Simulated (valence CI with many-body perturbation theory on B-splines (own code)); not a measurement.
Results of a calculation; reference values are marked as such.
## Energy levels of Th76+

Level of theory: relativistic CI+MBPT: four valence electrons over a frozen Dirac-Fock core [Ne], radial functions for each j: 11 s, 11 p, 9 d, 7 f, 5 g, 2 h, 1 i, with the one-electron correlation potential Σ1 (screened to all orders), the two-electron term Σ2, the three-electron term Σ3, Breit, model QED; selected single and double excitations, second order for the rest (own B-spline code, finite nucleus).

The last digits are not significant, and no measured levels were compared; by estimate large intervals hold to a few tenths of a per cent, small ones and those within an open d or f shell to about a per cent.

Levels 46 to 77 of 77, with energies above the lowest level, (3s^2 3p1/2^2) J=0. "Leading %" is the weight of the configuration and term that name the level; weights of strongly mixed levels are sums over their largest components and can fall short. In the jj column 3d3/2^4 stands for four electrons in 3d with j = 3/2.

```
No.  Configuration  Term  J  E (eV)  Leading %      g                    Leading jj
 46         3s²3d²    ³F  2  2493.5         41  0.854           3s^2 3d3/2^2 (59 %)
 47         3s²3d²    ³P  0  2525.8         42                  3s^2 3d3/2^2 (65 %)
 48        3s3p²3d    ⁵D  4  2535.2         46  1.371   3s 3p1/2 3p3/2 3d5/2 (99 %)
 49        3s3p²3d    ³P  2  2562.2         34  1.345   3s 3p1/2 3p3/2 3d5/2 (97 %)
 50        3s3p²3d    ³G  5  2564.6         63  1.252  3s 3p1/2 3p3/2 3d5/2 (100 %)
 51        3s3p²3d    ³F  3  2573.8         39  1.299   3s 3p1/2 3p3/2 3d5/2 (98 %)
 52        3s3p²3d    ³D  3  2587.6         61  1.273   3s 3p1/2 3p3/2 3d5/2 (97 %)
 53        3s3p²3d    ³P  1  2589.8         34  1.159   3s 3p1/2 3p3/2 3d5/2 (98 %)
 54        3s3p²3d    ³F  4  2592.8         42  1.166   3s 3p1/2 3p3/2 3d5/2 (95 %)
 55        3s3p²3d    ¹D  2  2597.4         34  1.106   3s 3p1/2 3p3/2 3d5/2 (95 %)
 56        3s3p²3d    ³D  3  2606.0         38  1.178   3s 3p1/2 3p3/2 3d5/2 (88 %)
 57        3s3p²3d    ³F  4  2609.6         53  1.145   3s 3p1/2 3p3/2 3d5/2 (87 %)
 58        3s3p²3d    ³D  1  2612.8         34  0.993   3s 3p1/2 3p3/2 3d5/2 (88 %)
 59        3s3p3d²   ⁵G°  2  2615.2         21  0.821       3s 3p1/2 3d3/2^2 (52 %)
 60        3s3p²3d    ³S  1  2628.8         26  1.261   3s 3p1/2 3p3/2 3d5/2 (91 %)
 61        3s3p²3d    ³D  2  2629.6         16  1.167   3s 3p1/2 3p3/2 3d5/2 (76 %)
 62        3s3p²3d    ¹F  3  2629.7         35  1.099   3s 3p1/2 3p3/2 3d5/2 (83 %)
 63        3s3p²3d    ³P  0  2632.0         51          3s 3p1/2 3p3/2 3d5/2 (93 %)
 64          3p³3d   ³P°  0  2636.0         49           3p1/2^2 3p3/2 3d3/2 (75 %)
 65        3s3p²3d    ³D  2  2642.5         33  1.162   3s 3p1/2 3p3/2 3d5/2 (98 %)
 66          3p³3d   ³F°  3  2643.0         17  1.018    3p1/2^2 3p3/2 3d3/2 (63 %)
 67        3s3p3d²   ⁵G°  2  2644.1         33  0.721       3s 3p1/2 3d3/2^2 (60 %)
 68          3p³3d   ³D°  1  2645.1         32  1.039    3p1/2^2 3p3/2 3d3/2 (87 %)
 69        3s3p3d²   ⁵G°  3  2663.9         16  1.005       3s 3p1/2 3d3/2^2 (64 %)
 70         3s²3d²    ³F  3  2678.1         69  1.067       3s^2 3d3/2 3d5/2 (69 %)
 71         3s²3d²    ¹G  4  2689.4         63  1.053       3s^2 3d3/2 3d5/2 (84 %)
 72         3s²3d²    ³P  2  2690.7         37  1.157       3s^2 3d3/2 3d5/2 (73 %)
 73         3s²3d²    ³P  1  2696.4         79  1.465       3s^2 3d3/2 3d5/2 (79 %)
 74        3s3p3d²   ⁵D°  0  2701.6         37              3s 3p1/2 3d3/2^2 (75 %)
 75        3s3p3d²   ³D°  1  2702.9         38  0.624       3s 3p1/2 3d3/2^2 (96 %)
 76        3s3p3d²   ³P°  1  2712.0         28  1.240       3s 3p1/2 3d3/2^2 (90 %)
 77        3s3p3d²   ³D°  2  2715.3         26  1.120       3s 3p1/2 3d3/2^2 (86 %)
```

Time and hardware: the run behind this took 3.4 min on one thread of Arm Neoverse V1. The host was shared, so the time is rough.
